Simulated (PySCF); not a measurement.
Si(H)(Me)2(SH) (C₂H₈SSi), SMILES [SiH](C)(S)C. Atoms are numbered in the order given.

```xyz
12

Si    -0.3960     0.4125     0.0000
C     -1.2311    -0.2565    -1.5479
C     -1.2311    -0.2565     1.5479
S      1.7259    -0.0511     0.0000
H     -0.4143     1.9034     0.0000
H     -1.1780    -1.3573    -1.5744
H     -0.7422     0.1304    -2.4551
H     -2.2952     0.0323    -1.5742
H     -0.7422     0.1304     2.4551
H     -1.1780    -1.3573     1.5744
H     -2.2952     0.0323     1.5742
H      1.5483    -1.3937     0.0000
```

Geometry optimised at B3LYP-D3(BJ)/def2-SVP. Other conformers were not sampled.

Level of theory: ωB97X/def2-TZVP in PySCF.

ESP charges are fitted to the potential on shells at 1.4 to 2.0 van der Waals radii. Atomic charges (e):

| atom | ESP fit | Mulliken | IAO | meta-Löwdin | Löwdin |
|---|---|---|---|---|---|
| Si1 | ___ | 0.38 | 0.93 | 0.79 | 0.02 |
| C2 | ___ | -0.47 | -0.73 | -0.60 | -0.46 |
| C3 | ___ | -0.47 | -0.73 | -0.60 | -0.46 |
| S4 | -0.41 | -0.33 | -0.34 | -0.33 | 0.11 |
| H5 | -0.12 | -0.04 | -0.14 | -0.12 | -0.03 |
| H6 | 0.22 | 0.13 | 0.15 | 0.12 | 0.13 |
| H7 | 0.19 | 0.14 | 0.16 | 0.13 | 0.13 |
| H8 | 0.22 | 0.13 | 0.15 | 0.13 | 0.13 |
| H9 | 0.19 | 0.14 | 0.16 | 0.13 | 0.13 |
| H10 | 0.22 | 0.13 | 0.15 | 0.12 | 0.13 |
| H11 | 0.22 | 0.13 | 0.15 | 0.13 | 0.13 |
| H12 | ___ | 0.15 | 0.09 | 0.09 | 0.05 |

Task: Some entries are withheld; supply them. (An estimate is asked for; the answer gives what the named calculation found.)

Result: 
- Si1, ESP fit: 0.79
- C2, ESP fit: -0.86
- C3, ESP fit: -0.86
- H12, ESP fit: 0.19

Computed Mayer and Wiberg (Löwdin basis) orders of the bonds:
```csv
bond,Mayer,Wiberg
Si1–C2,0.97,1.21
Si1–C3,0.97,1.21
Si1–S4,1.13,1.54
Si1–H5,0.98,0.90
C2–H6,0.95,0.90
C2–H7,0.96,0.90
C2–H8,0.95,0.90
C3–H9,0.96,0.90
C3–H10,0.95,0.90
C3–H11,0.95,0.90
S4–H12,0.95,1.02
```
